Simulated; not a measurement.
A set of 12 reactions (ligand exchange), with CCSD(T)/CBS values in kJ/mol:

```
                                                                                                    reaction      ΔE
                                            `[CH3][AlH][S][GaH2]` + `FCS` → `[CH3][AlH][S]CF` + `[SH][GaH2]`     8.9
              `O[Si](O)(O)[O][Ti]([OH])([OH])[OH]` + `CNC` → `CN(C)[Si](O)(O)O` + `[OH][Ti]([OH])([OH])[OH]`    82.0
                                      `[OH][GaH][S][SiH3]` + `CC(=N)F` → `C/C(F)=N/[SiH3]` + `[OH][GaH][SH]`    14.0
                                             `N[SiH2][SiH](N)O` + `[SiH3]S` → `N[SiH](O)S[SiH3]` + `N[SiH3]`   -88.7
                    `F/[C]([GaH2])=[CH]/[AlH2]` + `O[Si](O)(O)O` → `O[Si](O)(O)[O][AlH2]` + `C=[C](F)[GaH2]`  -124.8
                                                 `SB[SiH2][SbH2]` + `O[SiH3]` → `[SiH3]O[SiH2]BS` + `[SbH3]`   -60.4
                                     `[CH3][V](=[NH])([OH])[Cl]` + CH₃OH → `C[O][V]([CH3])(=[NH])[OH]` + HCl    11.9
                                                      `N[SiH2][SiH2]C=O` + CH₃SH → `CS[SiH2][SiH2]N` + `C=O`   -80.2
`O[Si](O)(O)[O][Ti]([OH])([OH])[OH]` + `O[Si](O)(O)O` → `O[Si](O)(O)[O][Ti]([OH])([OH])[O][Si](O)(O)O` + H₂O   -54.1
                                                         `C[N](C)[AlH][OH]` + HCl → `C[N](C)[AlH][Cl]` + H₂O   -38.5
                                                       `BC=C(C)C` + `N[SiH](O)F` → `BN[SiH](O)F` + `C=C(C)C`  -105.7
                                                               `COB(S)S` + `O[SiH3]` → `COB(S)O[SiH3]` + H₂S   -60.0
```

Program: an electronic-structure code. Geometries: PBE0-D4/def2-TZVP. ΔE: electronic, gas phase. CCSD(T)/CBS adds triple-zeta CCSD(T) − MP2 to the extrapolated MP2 energy (def2 sets, frozen cores). This one scheme is used for every species. Double bonds are as drawn, so ΔE can hold a change between cis and trans. DFT in def2-TZVPP. B3LYP here is the variant with VWN-RPA as its local correlation; programs differ in this. Elements past krypton have def2 core potentials. For Ga, Sb, Ti, V outer-core shells are correlated without core-valence functions, which leaves a few kJ/mol of doubt a bond. Scalar relativity is left out up to krypton. Each species was taken in one conformer, which may not be the lowest. Close contacts that the SMILES don't draw, and that count in the energies: H···Al 1.91 Å in `F/[C]([GaH2])=[CH]/[AlH2]`.

Question: Give the mean, mean absolute and largest difference (level minus CCSD(T)/CBS, kJ/mol) for: PBE0-D4, B3LYP-D4, ωB97X-V, ωB97M-V, B2PLYP, PBE, r2SCAN, PBE0, B3LYP, HF/def2-TZVPP, SCS-MP2/def2-TZVPP, HF/def2-QZVPP, SCS-MP2/def2-QZVPP, MP2/CBS(def2). (An estimate is asked.)

Answer: Computed: 
```tsv
level	mean	mean absolute	largest
PBE0-D4	3.3	5.1	15.3
B3LYP-D4	-1.7	4.2	-7.1
ωB97X-V	-0.5	3.2	-8.4
ωB97M-V	-1.0	3.2	-7.8
B2PLYP	0.2	5.2	10.6
PBE	6.9	9.8	19.1
r2SCAN	2.3	3.9	10.2
PBE0	5.0	6.6	14.3
B3LYP	1.0	7.5	17.7
HF/def2-TZVPP	-4.4	12.4	-33.1
SCS-MP2/def2-TZVPP	-0.5	5.1	17.4
HF/def2-QZVPP	-4.7	13.2	-35.4
SCS-MP2/def2-QZVPP	-0.3	4.7	18.5
MP2/CBS(def2)	1.1	5.3	21.3
```

The largest T1 diagnostic in the set is 0.031, for `[CH3][V](=[NH])([OH])[Cl]` (customary mark 0.02).

CCSD(T)/CBS is a level of theory with its own doubt, and the functionals carry their triple-zeta basis error, so these figures describe this set and don't rank the functionals.

Wall-clock times of runs on species here (2 to 21 atoms): PBE0-D4/def2-TZVPP single point (43 runs), 0.2 to 25 s each on 2 to 11 threads, plus one NVIDIA H100 GPU for 6 of the runs; wB97X-V/def2-TZVPP single point (43 runs), 0.45 to 18 s each on 2 to 11 threads, plus one NVIDIA H100 GPU for 6 of the runs; wB97M-V/def2-TZVPP single point (43 runs), 0.55 to 25 s each on 2 to 11 threads, plus one NVIDIA H100 GPU for 6 of the runs; CCSD(T)/def2-QZVPP single point (11 runs), 0.95 to 87 s each on 2 to 4 threads, plus one NVIDIA H100 GPU for 3 of the runs; PBE0-D4/def2-TZVP relaxation (43 runs), 0.6 s to 3.8 min each on 2 to 11 threads, plus one NVIDIA H100 GPU for 6 of the runs; PBE0-D4/def2-TZVP vibrational analysis (38 runs), 0.8 s to 6 min each on 2 to 4 threads, plus one NVIDIA H100 GPU for 3 of the runs. They ran on various AMD EPYC, Arm Neoverse and Intel Xeon processors (where recorded). Some hosts and some GPUs were shared with other jobs. The program was a development build.
